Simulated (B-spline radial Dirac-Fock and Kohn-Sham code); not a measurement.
Magnetic form factor of the 3d shell of Bk⁷⁸⁺

System: Bk⁷⁸⁺, [Ar] 3d1.

Input of the calculation (task.json; shells as n, l, electrons):

```json
{"items": [{
  "Z": 97,
  "q": 78,
  "cfg": [[1, 0, 2], [2, 0, 2], [2, 1, 6], [3, 0, 2], [3, 1, 6], [3, 2, 1]],
  "A": 247,
  "rrms": 5.8153,
  "do": ["scatter"],
  "s": [0.0, 0.05, 0.1, 0.15, 0.2, 0.25, 0.3, 0.35, 0.4, 0.45, 0.5, 0.6, 0.7, 0.8, 0.9, 1.0, 1.1, 1.2, 1.4, 1.6, 1.8, 2.0, 2.5, 3.0, 3.5, 4.0, 5.0, 6.0],
  "pz": [0, 0.1, 0.14, 0.2, 0.28, 0.4, 0.57, 0.8, 1.1, 1.6, 2.3, 3.2, 4.5, 6.4, 9.0, 13.0, 18.0, 26.0, 36.0, 51.0, 72.0],
  "hv_scatter": [1000, 5000, 10000, 17479.3, 50000, 100000, 500000, 1000000]
}]}
```

Run with: `python xray_run.py task.json out`

Method: configuration-average Dirac-Fock orbitals. Computed with a radial atomic solver. ⟨j_K⟩ is the integral of the 3d radial density with the spherical Bessel function j_K(4πsr), s = sin θ/λ.

| s (Å⁻¹) | ⟨j0⟩ | ⟨j2⟩ | ⟨j4⟩ |
| --- | --- | --- | --- |
| 0 | 1.0000 | 0.0000 | 0.0000 |
| 0.05 | 0.9997 | 0.0001 | 0.0000 |
| 0.1 | 0.9988 | 0.0005 | 0.0000 |
| 0.15 | 0.9973 | 0.0011 | 0.0000 |
| 0.2 | 0.9952 | 0.0019 | 0.0000 |
| 0.25 | 0.9925 | 0.0030 | 0.0000 |
| 0.3 | 0.9892 | 0.0043 | 0.0000 |
| 0.35 | 0.9854 | 0.0058 | 0.0000 |
| 0.4 | 0.9809 | 0.0076 | 0.0000 |
| 0.45 | 0.9759 | 0.0096 | 0.0000 |
| 0.5 | 0.9704 | 0.0118 | 0.0001 |
| 0.6 | 0.9576 | 0.0168 | 0.0001 |
| 0.7 | 0.9427 | 0.0226 | 0.0002 |
| 0.8 | 0.9259 | 0.0292 | 0.0004 |
| 0.9 | 0.9071 | 0.0364 | 0.0006 |
| 1 | 0.8866 | 0.0442 | 0.0008 |
| 1.1 | 0.8645 | 0.0525 | 0.0012 |
| 1.2 | 0.8408 | 0.0613 | 0.0017 |
| 1.4 | 0.7897 | 0.0799 | 0.0030 |
| 1.6 | 0.7345 | 0.0993 | 0.0049 |

Radial moments of the shell: ⟨r²⟩ = 0.01633, ⟨r⁴⟩ = 0.0004430, ⟨r⁶⟩ = 1.801e-05 in powers of bohr.
